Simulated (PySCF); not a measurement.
Gas-phase XPS of Ti(SMe)4, computed

Species: Ti(SMe)4, C4H12S4Ti (singlet state).
Geometry (PBE0-D3(BJ)/def2-SVP, Å), atoms numbered from 1 in this order:
```
atom  x, y, z in Å
Ti1    0.1061    0.1311   -0.0082
S2     0.0949   -0.1186    2.2558
C3     0.3191   -1.9200    2.4482
H4     0.9969   -2.3215    1.6846
H5    -0.6512   -2.4303    2.3774
H6     0.7511   -2.0958    3.4433
S7     2.2439    0.0052   -0.7040
C8     2.0957    0.3744   -2.4880
H9     1.5986   -0.4566   -3.0064
H10    3.1125    0.4959   -2.8858
H11    1.5200    1.2967   -2.6431
S12   -0.8988    1.9325   -0.9117
C13   -0.0333    2.8165    0.4311
H14   -0.7576    3.2337    1.1431
H15    0.5908    3.6132    0.0050
H16    0.6555    2.1625    1.0131
S17   -0.8303   -1.6547   -0.9952
C18   -2.5153   -1.3082   -0.3677
H19   -2.5112   -0.5369    0.4187
H20   -2.9232   -2.2363    0.0557
H21   -3.1510   -0.9670   -1.1955
```

Theory: PySCF, delta-SCF UKS SCAN, pcX-2 on the ionised atom (unc-x2c-TZVPall on a metal), pcseg-1 elsewhere, spin-free X2C. These are vertical core ionisation energies against the vacuum level, from separate self-consistent calculations with and without the core hole.

Task: What binding energy does each computed site have?

Result: 
```json
{"atom(s)": "S2/S7", "environment": "sulfur bonded to C and Ti", "level": "S 1s", "binding energy (eV)": "2475.73", "2p1/2 (eV)": "–", "count": "2"}
{"atom(s)": "C3/C8/C18", "environment": "carbon bonded to S and 3 H", "level": "C 1s", "binding energy (eV)": "291.00", "2p1/2 (eV)": "–", "count": "3"}
{"atom(s)": "S2/S7", "environment": "sulfur bonded to C and Ti", "level": "S 2p3/2", "binding energy (eV)": "167.93", "2p1/2 (eV)": "169.16", "count": "2"}
```

Task: Which photon energy gives electrons from C 1s of C3/C8/C18 a kinetic energy of 50 eV, and what is their de Broglie wavelength?

Result: hν = 291.00 + 50 = 341.00 eV, recoil neglected; λ = 12.264 Å/√(E/eV) = 1.73 Å.

Task: Which photon wavelength matches the C 1s of C3/C8/C18 threshold?

Result: λ = hc/E = 12398.42 eV Å / 291.00 eV = 42.606 Å.

One atom of each set of topologically equivalent atoms was ionised and stands for the set; in this conformer not all members are related by symmetry, and their own values weren't computed. The list is incomplete; no value stands for C 1s of C13, S 1s of S12, S17 or S 2p of S12, S17. Spin–orbit coupling isn't in the SCF: each 2p doublet comes from a relaxed spin-free hole plus a matrix of the shell (mean-field spin–orbit coupling and the ground-state 2p splitting), with 2p3/2 averaged over its two sublevels. 2p1/2 minus 2p3/2 (ligand field included): S 1.24 eV. No level of titanium is listed. Isolated species at its PBE0-D3(BJ)/def2-SVP geometry, gas phase. Metal 2p energies of this one-determinant scheme are less reliable than its 1s energies.

Time and hardware: the PySCF run behind this (21 atoms in its input) took 2.6 min on 2 threads of Intel Xeon 6975P-C, with a peak memory of 1.4 GiB. The host was shared, so the time is rough.
